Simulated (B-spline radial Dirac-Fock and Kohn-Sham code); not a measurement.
## Ionisation energies of plutonium ions, computed and tabulated

These are calculated numbers from a radial finite-basis atomic code; the model is ΔSCF Dirac-Fock with Breit, self-energy and vacuum polarisation, finite nucleus, configuration average. Each value is the difference of the configuration-average energies of two neighbouring ions in their tabulated ground configurations. Correlation energy is missing from these numbers. NIST's values refer to the lowest levels; many for high charge states are themselves semi-empirical or theoretical. Where a p, d or f shell is open in either ion the computed value averages over both j values and all terms, while the table refers to the lowest levels; that difference holds spin-orbit splitting (largest in heavy or highly charged ions), term energies where several electrons share open shells, and correlation, and it can reach 10 % or more.

| ion | configuration | computed (eV) | NIST (eV) | kind | NIST − computed (eV) |
| --- | --- | --- | --- | --- | --- |
| Pu⁵⁴⁺ | [Kr] 4d4 | 3250.9 | 3290 ± 5 | theoretical | +39.15 |
| Pu⁵⁵⁺ | [Kr] 4d3 | 3328.4 | 3366 ± 5 | theoretical | +37.58 |
| Pu⁵⁶⁺ | [Kr] 4d2 | 3406.6 | 3449 ± 5 | theoretical | +42.39 |
| Pu⁵⁷⁺ | [Kr] 4d1 | 3485.4 | 3527 ± 6 | theoretical | +41.57 |
| Pu⁵⁸⁺ | [Ar] 3d10 4s2 4p6 | 3950.6 | 3836 ± 6 | theoretical | -114.60 |
| Pu⁵⁹⁺ | [Ar] 3d10 4s2 4p5 | 4029.0 | 3911 ± 7 | theoretical | -118.00 |
| Pu⁶⁰⁺ | [Ar] 3d10 4s2 4p4 | 4107.9 | 3993 ± 10 | theoretical | -114.88 |
| Pu⁶¹⁺ | [Ar] 3d10 4s2 4p3 | 4187.2 | 4068 ± 12 | theoretical | -119.25 |
| Pu⁶²⁺ | [Ar] 3d10 4s2 4p2 | 4267.1 | 4496 ± 15 | theoretical | +228.91 |
| Pu⁶³⁺ | [Ar] 3d10 4s2 4p1 | 4347.4 | 4585 ± 19 | theoretical | +237.60 |
| Pu⁶⁴⁺ | [Ar] 3d10 4s2 | 4806.6 | 4807 ± 24 | theoretical | +0.36 |
| Pu⁶⁵⁺ | [Ar] 3d10 4s1 | 4894.3 | 4890 ± 30 | theoretical | -4.32 |
| Pu⁶⁶⁺ | [Ar] 3d10 | 7908.5 | 7830 ± 40 | theoretical | -78.54 |
| Pu⁶⁷⁺ | [Ar] 3d9 | 8086.0 | 7990 ± 40 | theoretical | -96.00 |

Question: Where in this range is the largest relative jump, and why?

Answer: From Pu⁶⁵⁺ (4894.3 eV) to Pu⁶⁶⁺ (7908.5 eV), a factor of 1.62. The configuration goes from [Ar] 3d10 4s1 to [Ar] 3d10, so the next electron comes out of a deeper subshell.
